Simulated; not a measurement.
```yaml
crystal:
  periodic: [false, false, false]
  atoms:
    - {symbol: Al, position_ang: [-0.149696, -0.532037, 0.087901]}
    - {symbol: C, position_ang: [1.794174, -0.561282, -0.082258]}
    - {symbol: C, position_ang: [-1.261832, 1.264943, -0.255719]}
    - {symbol: O, position_ang: [-0.916057, -1.761225, 0.873705]}
    - {symbol: H, position_ang: [1.922341, 0.248730, -0.054380]}
    - {symbol: H, position_ang: [2.097739, -1.033830, -0.874384]}
    - {symbol: H, position_ang: [2.186832, -0.912392, 0.382771]}
    - {symbol: H, position_ang: [-1.164318, 1.474462, 0.781261]}
    - {symbol: H, position_ang: [-2.028628, 1.108623, -0.892283]}
    - {symbol: H, position_ang: [-0.649980, 2.051568, -0.752367]}
    - {symbol: H, position_ang: [-1.394229, -2.683688, 0.964511]}
basis:
  gaussian: {orbitals: cc-pVDZ}
hamiltonian: {xc: {name: B3LYP}, dispersion: d4}
scf: {omitted_lower_state_checks: [starts]}
```

```sh
$ dft run in.yaml --threads 2 --pin off --events-out ev --progress --plain --max-ram 4352MiB
```

It prints (some lines left out):

```
Functional definition: B3LYP
1170 factors; their error is unknown
mean field evaluation 1: about -10804.1481 eV, gradient 9.5e1 eV
mean field evaluation 2: about -10786.4559 eV, gradient 1.3e2 eV
mean field evaluation 4: about -10824.0041 eV, gradient 6.6e0 eV
mean field evaluation 8: about -10824.1316 eV, gradient 1.5e-1 eV
mean field -10824.13164565 eV, -397.7795011176 hartree, gradient 2.3e-5 eV, S^2 0.000000; 0 other end points of the search recorded, 0 dependent functions left out
reference -10824.13190301 eV, -397.7795105754 hartree; 20, 20 occupied and 75, 75 virtual orbitals, 1170 factors
Total energy: -10824.39290061 eV, -397.7891020604 hartree
Checks for a lower state left out: starts
```

It took 1.4 s on 2 threads of Arm Neoverse V1 on a shared host.

B3LYP takes the VWN-RPA correlation.
